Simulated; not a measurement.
Reaction (formal exchange of groups at the In–Br bond): `C[O][In]([F])[Br]` + CH₄ → `C[O][In]([CH3])[F]` + HBr

Gas-phase electronic energies from the program, PBE0-D4/def2-TZVP geometries. CCSD(T)/CBS adds triple-zeta CCSD(T) − MP2 to the extrapolated MP2 energy (def2 sets, frozen cores). This one scheme is used for every species. Functionals use def2-TZVPP. B3LYP here is the variant with VWN-RPA as its local correlation; programs differ in this. HSE06 is defined as in plane-wave codes. Elements past krypton have def2 core potentials. For Br, In outer-core shells are correlated without core-valence functions, which leaves a few kJ/mol of doubt a bond. Scalar relativity is left out up to krypton. Each species was taken in one conformer, which may not be the lowest.

`C[O][In]([F])[Br]`:

Cartesian coordinates in Å:
```
C 0.456 0.228 -1.295
O -0.667 -0.226 -0.564
In -0.645 -0.294 1.391
F 1.078 0.151 2.170
Br -2.485 -0.905 2.837
H 0.529 -0.367 -2.210
H 1.402 0.133 -0.751
H 0.331 1.279 -1.578
```

CH₄:

Cartesian coordinates in Å:
```
C 0.000 0.000 0.000
H -0.114 -0.853 -0.669
H 0.601 -0.291 0.861
H -0.982 0.330 0.337
H 0.495 0.813 -0.530
```

`C[O][In]([CH3])[F]`:

Cartesian coordinates in Å:
```
C -0.247 -2.355 -0.470
O 0.304 -1.094 -0.773
In -0.086 0.514 0.290
C 0.547 2.527 0.130
F -1.307 -0.058 1.718
H -0.904 -2.344 0.407
H 0.559 -3.074 -0.281
H -0.828 -2.719 -1.325
H 1.636 2.566 0.110
H 0.168 3.082 0.986
H 0.157 2.955 -0.792
```

HBr:

Cartesian coordinates in Å:
```
Br 0.026 0.640 -0.306
H -0.026 -0.640 0.306
```

**Question.** Is it downhill or uphill in electronic energy at CCSD(T)/CBS, and by how much? (Estimate.)

**Answer.** Computed: Uphill: ΔE = +30.6 kcal/mol.

**Question.** What do these levels give: BLYP-D4, B3LYP-D4, HSE06-D4, ωB97X-V, ωB97M-V, PBE, r2SCANh, r2SCAN0, BHLYP, HF/def2-SVP, CCSD/def2-SVP, HF/CBS(def2)? (Best estimate.)

**Answer.** The program gave: BLYP-D4 30.0, B3LYP-D4 31.0, HSE06-D4 30.9, ωB97X-V 30.9, ωB97M-V 30.4, PBE 29.5, r2SCANh 31.8, r2SCAN0 32.1, BHLYP 32.9, HF/def2-SVP 36.3, CCSD/def2-SVP 32.8, HF/CBS(def2) 37.1 kcal/mol.

Largest T1 diagnostic among the species: 0.016.

From BLYP to BHLYP (50 % exact exchange), in def2-TZVPP and without D4, ΔE moves by +2.7 kcal/mol. At CCSD(T), def2-SVP lies +1.9 kcal/mol from the extrapolated value and def2-TZVPP −1.0 kcal/mol.

Wall times of runs on species here (2 to 11 atoms): BLYP-D4/def2-TZVPP single point (4 runs), 0.25 to 2.6 s each; B3LYP-D4/def2-TZVPP single point (4 runs), 0.4 to 6 s each; CCSD(T)/def2-SVP single point (4 runs), 0.2 to 14 s each; B97M-V/def2-TZVPP single point (4 runs), 1 to 12 s each; PBE0-D4/def2-TZVP relaxation (4 runs), 0.85 to 84 s each; CCSD(T)/def2-TZVPP single point (4 runs), 0.55 s to 5.6 min each. They ran on 2 to 4 threads of various AMD EPYC and Arm Neoverse processors (where recorded). Some hosts were shared, and the program was a development build.
